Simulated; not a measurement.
Species: Mc. Configuration: [Rn] 5f14 6d10 7s2 7p3 (a chosen configuration; the ground configuration is not known).

All-electron calculation, Dirac Kohn-Sham, PBE, spin-unpolarised, spherical densities, finite nucleus; open shells are shared between the two j in proportion to 2j + 1; Fermi nuclear charge, rms radius 6.1 fm (estimated from 0.836 A^(1/3) + 0.57 fm). Program: a radial shooting solver on a logarithmic mesh with Libxc functionals.

Energy parts (eV):
total: -1387231.04
kinetic: 2045175.41
electron-nucleus: -3901353.16
Hartree: 489167.43
exchange-correlation: -20220.71

Orbitals (lengths in bohr, moments of r in powers of bohr; r(90%) holds 90 % of the orbital's charge):
| orbital | occ. | eigenvalue (eV) | <r^4> | r(90%) | small-component weight |
|---|---|---|---|---|---|
| 1s1/2 | 2 | -205892.8 | 5.250e-08 | 0.0179 | 2.20e-01 |
| 2s1/2 | 2 | -42399.04 | 6.154e-06 | 0.0620 | 5.49e-02 |
| 2p1/2 | 2 | -41456.94 | 3.120e-06 | 0.0519 | 5.58e-02 |
| 2p3/2 | 4 | -28808.51 | 0.00001039 | 0.0706 | 4.11e-02 |
| 3s1/2 | 2 | -11435.34 | 0.0002238 | 0.152 | 1.93e-02 |
| 3p1/2 | 2 | -10944.22 | 0.0001777 | 0.144 | 1.95e-02 |
| 3p3/2 | 4 | -7871.790 | 0.0004215 | 0.178 | 1.51e-02 |
| 3d3/2 | 4 | -7073.846 | 0.0002518 | 0.157 | 1.50e-02 |
| 3d5/2 | 6 | -6568.006 | 0.0003113 | 0.166 | 1.41e-02 |
| 4s1/2 | 2 | -3313.696 | 0.004190 | 0.314 | 7.58e-03 |
| 4p1/2 | 2 | -3066.150 | 0.003982 | 0.310 | 7.54e-03 |
| 4p3/2 | 4 | -2183.027 | 0.008321 | 0.372 | 5.85e-03 |
| 4d3/2 | 4 | -1792.473 | 0.007795 | 0.368 | 5.61e-03 |
| 4d5/2 | 6 | -1654.312 | 0.009256 | 0.384 | 5.28e-03 |
| 4f5/2 | 6 | -1142.894 | 0.007403 | 0.365 | 4.92e-03 |
| 4f7/2 | 8 | -1101.887 | 0.008016 | 0.372 | 4.78e-03 |
| 5s1/2 | 2 | -885.5367 | 0.05952 | 0.605 | 2.92e-03 |
| 5p1/2 | 2 | -772.2498 | 0.06395 | 0.617 | 2.82e-03 |
| 5p3/2 | 4 | -514.5978 | 0.1315 | 0.739 | 2.13e-03 |
| 5d3/2 | 4 | -348.1684 | 0.1694 | 0.789 | 1.88e-03 |
| 5d5/2 | 6 | -312.4178 | 0.2024 | 0.825 | 1.75e-03 |
| 6s1/2 | 2 | -174.1516 | 0.9659 | 1.21 | 9.10e-04 |
| 6p1/2 | 2 | -131.5088 | 1.240 | 1.29 | 8.15e-04 |
| 5f5/2 | 6 | -114.3663 | 0.3886 | 0.972 | 1.32e-03 |
| 5f7/2 | 8 | -106.4313 | 0.4276 | 0.996 | 1.27e-03 |
| 6p3/2 | 4 | -74.1065 | 3.003 | 1.61 | 5.40e-04 |
| 6d3/2 | 4 | -24.2435 | 8.489 | 2.09 | 3.44e-04 |
| 6d5/2 | 6 | -19.3173 | 11.53 | 2.26 | 2.99e-04 |
| 7s1/2 | 2 | -18.0853 | 34.76 | 2.98 | 1.63e-04 |
| 7p1/2 | 1 | -8.5233 | 84.05 | 3.72 | 1.08e-04 |
| 7p3/2 | 2 | -3.3032 | 412.2 | 5.54 | 4.68e-05 |

The highest occupied level is 7p3/2 at -3.303 eV. Summed over all electrons, <r^2> = 97.05 bohr^2, which gives a Langevin (diamagnetic) susceptibility term of -76.9 x 10^-6 cm^3/mol. The density falls to 0.001 e/bohr^3 at r = 4.92 bohr. The electron density at the nucleus is 4.61e+07 e/bohr^3.

The run behind this needed 0.31 s on one thread (processor not recorded).
